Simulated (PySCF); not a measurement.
This PySCF input asks for the NMR shieldings of SMILES C1C(=CBr)C1, C4H5Br; the geometry comes from GFN2-xTB.

```python
import basis_set_exchange as bse
import numpy as np
from pyscf import gto, dft
from pyscf.prop import nmr

atoms = """
Br    2.874279    0.847321    0.615885
C     1.569839   -0.386734   -0.043378
C     0.293185   -0.120287   -0.031849
C    -1.073721   -0.552155   -0.339150
C    -0.799462    0.798632    0.286813
H     2.009217   -1.298496   -0.413038
H    -1.515015   -1.327063    0.271223
H    -1.377270   -0.592642   -1.375631
H    -0.917514    1.685617   -0.319627
H    -1.054656    0.950460    1.326225
"""
names = dict.fromkeys(["Br", "C", "H"], "pcSseg-1")
basis = {el: gto.basis.parse(bse.get_basis(n, elements=[el], fmt="nwchem")) for el, n in names.items()}
mol = gto.M(atom=atoms, basis=basis, charge=0, verbose=0)
mf = dft.RKS(mol, xc="PBE0")
mf.grids.level = 2
mf.grids.alignment = dft.numint.BLKSIZE   # the property module wants whole blocks of grid points
mf.conv_tol = 1e-9
mf.kernel()

calc = nmr.RKS(mf)   # GIAO
C = mf.mo_coeff
Co = C[:, mf.mo_occ > 0]
resp = mf.gen_response(singlet=True, hermi=2)
def vind(x):   # induced exchange potential for any number of trial vectors
    d = np.einsum("pi,xij,qj->xpq", C, 2 * x.reshape(-1, C.shape[1], Co.shape[1]), Co, optimize=True)
    return np.einsum("xpq,pi,qj->xij", resp(d - d.transpose(0, 2, 1)), C, Co, optimize=True).ravel()
mo1, _ = nmr.rhf.solve_mo1(calc, with_cphf=vind)
sigma = calc.kernel(mo1)
for i, s in enumerate(sigma):   # ppm
    w = np.linalg.eigvalsh((s + s.T) / 2)
    print("%2d %-2s iso %8.1f  s11 %8.1f  s22 %8.1f  s33 %8.1f" % (i, mol.atom_pure_symbol(i), w.mean(), *w))
```

Task: What are the results?

Result: 
```
 0 Br iso   2073.9  s11   1515.7  s22   1844.6  s33   2861.3
 1 C  iso     66.1  s11    -16.5  s22     96.0  s33    119.0
 2 C  iso     51.1  s11    -37.9  s22      4.7  s33    186.4
 3 C  iso    175.4  s11    152.0  s22    169.4  s33    204.7
 4 C  iso    178.5  s11    151.4  s22    170.6  s33    213.6
 5 H  iso     25.0  s11     19.0  s22     26.4  s33     29.8
 6 H  iso     30.2  s11     25.4  s22     26.4  s33     38.9
 7 H  iso     30.2  s11     25.4  s22     26.4  s33     38.9
 8 H  iso     30.3  s11     25.9  s22     26.5  s33     38.7
 9 H  iso     30.3  s11     25.9  s22     26.5  s33     38.7
```

These numbers come from an equivalent density-fitted implementation of the same equations, which agrees with the script to about 0.01 ppm for H and up to a few tenths of a ppm for heavy atoms, so last digits may differ.

Relativistic effects, spin–orbit coupling among them, are left out; they matter for Br and for the light atoms bonded to it.

Size and cost of the density-fitted run: 134 basis functions, 11 s wall time on 1 thread of an Arm Neoverse V1, shared host; peak memory 0.68 GiB.
